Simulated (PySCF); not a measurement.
Electric field gradients and quadrupole coupling constants

Species: (Me)1Al(OSiH2)2O, CH₇AlO₃Si₂.
Geometry (PBE0-D3(BJ)/def2-SVP, Å), atoms numbered from 1 in this order:
```xyz
14
CH7AlO3Si2 angstrom
Al    -0.9666   -0.2326    0.0539
C     -2.8444   -0.6577    0.1489
O     -0.2161    0.5519   -1.2784
Si     1.3753    0.9656   -1.4762
O      2.2145    0.4859   -0.1196
Si     1.8024   -0.2505    1.3163
O      0.1781   -0.5691    1.2909
H     -3.4117    0.2053    0.5356
H     -3.0362   -1.5064    0.8227
H     -3.2537   -0.8956   -0.8450
H      1.9419    0.2659   -2.6614
H      1.5035    2.4412   -1.6252
H      2.5700   -1.5196    1.4411
H      2.1237    0.6719    2.4398
```

Field gradients from the PBE0/pcSseg-1 (pcSseg-2 on Al) density (PySCF, non-relativistic), principal values in atomic units, ordered |Vxx| ≤ |Vyy| ≤ |Vzz|:

```json
{"atom": "Al1", "Vxx": "-0.2314", "Vyy": "-0.8900", "Vzz": "1.1214"}
{"atom": "O3", "Vxx": "-0.3579", "Vyy": "-0.3816", "Vzz": "0.7396"}
{"atom": "O5", "Vxx": "-0.3348", "Vyy": "-0.7035", "Vzz": "1.0383"}
{"atom": "O7", "Vxx": "-0.3598", "Vyy": "-0.3800", "Vzz": "0.7397"}
```

Q: Find the asymmetry η = (Vxx − Vyy)/Vzz and the couplings χ = eQV/h (234.96 MHz × Q in barn × V in au), with Q(27Al) = 0.1466 b, Q(17O) = −0.0256 b.

A: 
```json
{"atom": "Al1", "environment": "aluminium bonded to C and 2 O", "nucleus": "27Al", "η": "0.59", "χzz (MHz)": "38.63", "χxx (MHz)": "-7.97", "χyy (MHz)": "-30.66"}
{"atom": "O3", "environment": "oxygen bonded to Al and Si", "nucleus": "17O", "η": "0.03", "χzz (MHz)": "-4.449", "χxx (MHz)": "2.153", "χyy (MHz)": "2.296"}
{"atom": "O5", "environment": "oxygen bonded to 2 Si", "nucleus": "17O", "η": "0.36", "χzz (MHz)": "-6.25", "χxx (MHz)": "2.01", "χyy (MHz)": "4.23"}
{"atom": "O7", "environment": "oxygen bonded to Al and Si", "nucleus": "17O", "η": "0.03", "χzz (MHz)": "-4.449", "χxx (MHz)": "2.164", "χyy (MHz)": "2.285"}
```

The gradient is axial or nearly so (η below 0.05) at O3 and O7. 

Q: What is Vzz at O5 in SI units (1 au = 9.71736 × 10²¹ V/m²)?

A: 1.0383 au = 10.090 × 10²¹ V/m².

Q: And the gradient at the other heavy atoms, for which no coupling is worked out here?

A: 
```tsv
atom	environment	Vzz (au)	η
C2	carbon bonded to Al and 3 H	-0.115	0.23
Si4	silicon bonded to 2 O and 2 H	0.551	0.75
Si6	silicon bonded to 2 O and 2 H	0.551	0.75
```

Were the hydrogens deuterons (Q(2H) = 0.00286 b), χzz would run from 93 kHz (H12, H14, H11 and H13) to 202 kHz (H9 and H10).

Isolated species at its PBE0-D3(BJ)/def2-SVP geometry (one conformer only). The small basis limits the accuracy of the gradients.

These values come from a run that also computed NMR shieldings. The run took 95 s (with the writing of density and orbital grids) on Intel Xeon at 2.50 GHz, one thread, no GPU, shared host with 64 logical CPUs at a one-minute load of 56, and the process peaked at 1.0 GiB of memory.
